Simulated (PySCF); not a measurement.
# Partial charges of `CO[C@@H]1C=N[C@@H](OC)C1`

Compound: C₆H₁₁NO₂.
Cartesian coordinates in Å at the PBE0-D3(BJ)/def2-SVP level; atoms count from 1:
```
atom  x, y, z in Å
C1    -2.255    0.254   -1.129
O2    -1.591   -0.349   -0.059
C3    -0.234   -0.573   -0.293
C4     0.371   -1.373    0.835
N5     1.517   -1.008    1.235
C6     1.939    0.134    0.409
O7     2.831   -0.286   -0.578
C8     4.058   -0.748   -0.082
C9     0.674    0.659   -0.270
H10   -2.177   -0.352   -2.053
H11   -1.865    1.265   -1.351
H12   -3.315    0.344   -0.857
H13   -0.099   -1.145   -1.238
H14   -0.150   -2.239    1.268
H15    2.430    0.881    1.064
H16    4.686   -1.004   -0.946
H17    3.936   -1.638    0.557
H18    4.573    0.033    0.511
H19    0.192    1.416    0.367
H20    0.903    1.097   -1.250
```

Density: PBE0/pcSseg-1 (PySCF); schemes: Mulliken, IAO, Hirshfeld and ESP-fitted. One conformer (not necessarily the lowest) at the PBE0-D3(BJ)/def2-SVP geometry, without solvent, vibrations or thermal averaging.

What partial charge does each atom carry?

In e:

```csv
atom,environment,Mulliken,IAO,Hirshfeld,ESP-fitted
C1,methoxy carbon,-0.033,-0.195,-0.038,-0.050
O2,ether oxygen,-0.498,-0.383,-0.142,-0.436
C3,sp3 carbon bound to oxygen,-0.007,+0.052,+0.037,+0.352
C4,imine carbon,+0.157,+0.040,+0.051,+0.281
N5,imine nitrogen,-0.375,-0.304,-0.167,-0.584
C6,sp3 carbon bound to oxygen,+0.174,+0.182,+0.079,+0.453
O7,ether oxygen,-0.499,-0.391,-0.143,-0.359
C8,methoxy carbon,-0.033,-0.201,-0.044,-0.113
C9,ring CH2 carbon,-0.146,-0.304,-0.090,-0.429
H10,methyl hydrogen,+0.091,+0.118,+0.036,+0.054
H11,methyl hydrogen,+0.096,+0.119,+0.036,+0.065
H12,methyl hydrogen,+0.127,+0.157,+0.051,+0.111
H13,methine hydrogen,+0.127,+0.126,+0.037,+0.023
H14,hydrogen on a C=N carbon,+0.121,+0.156,+0.060,+0.051
H15,methine hydrogen,+0.107,+0.119,+0.032,+0.046
H16,methyl hydrogen,+0.119,+0.152,+0.048,+0.115
H17,methyl hydrogen,+0.112,+0.137,+0.033,+0.094
H18,methyl hydrogen,+0.085,+0.117,+0.035,+0.063
H19,methylene hydrogen,+0.135,+0.148,+0.043,+0.153
H20,methylene hydrogen,+0.141,+0.153,+0.043,+0.112
```

Mean size of the charges over all atoms: ESP-fitted 0.197 e, IAO 0.178 e, Mulliken 0.159 e, Hirshfeld 0.062 e. Each set sums to the total charge, 0, to within 0.001 e. The IAO scheme projects the occupied orbitals on a minimal set of polarised atomic orbitals and counts the electrons in each atom's part of it. The Mulliken scheme counts on each atom the diagonal of the density matrix times the overlap matrix over that atom's basis functions.

Lowest charge. The schemes don't all agree: Mulliken O7 (-0.499); IAO O7 (-0.391); Hirshfeld N5 (-0.167); ESP-fitted N5 (-0.584).

Highest charge. All schemes agree: Mulliken C6 (+0.174); IAO C6 (+0.182); Hirshfeld C6 (+0.079); ESP-fitted C6 (+0.453).

How closely do the schemes follow one another over all atoms?

Correlation coefficient and root-mean-square difference: IAO with Hirshfeld 0.96, 0.131 e; Mulliken with Hirshfeld 0.96, 0.138 e; Hirshfeld with ESP-fitted 0.93, 0.194 e; Mulliken with IAO 0.92, 0.081 e; IAO with ESP-fitted 0.85, 0.140 e; Mulliken with ESP-fitted 0.84, 0.141 e.

Sum the charges by element, for elements with more than one atom.

```tsv
element	atoms	Mulliken	IAO	Hirshfeld	ESP-fitted
C	6	+0.111	-0.425	-0.004	+0.494
O	2	-0.997	-0.774	-0.285	-0.795
H	11	+1.261	+1.503	+0.456	+0.886
```

These values come from a run that also computed NMR shieldings. Hardware: one thread of an AMD EPYC 7R43, shared host. Cost: 73 s, 0.85 GiB resident at most.
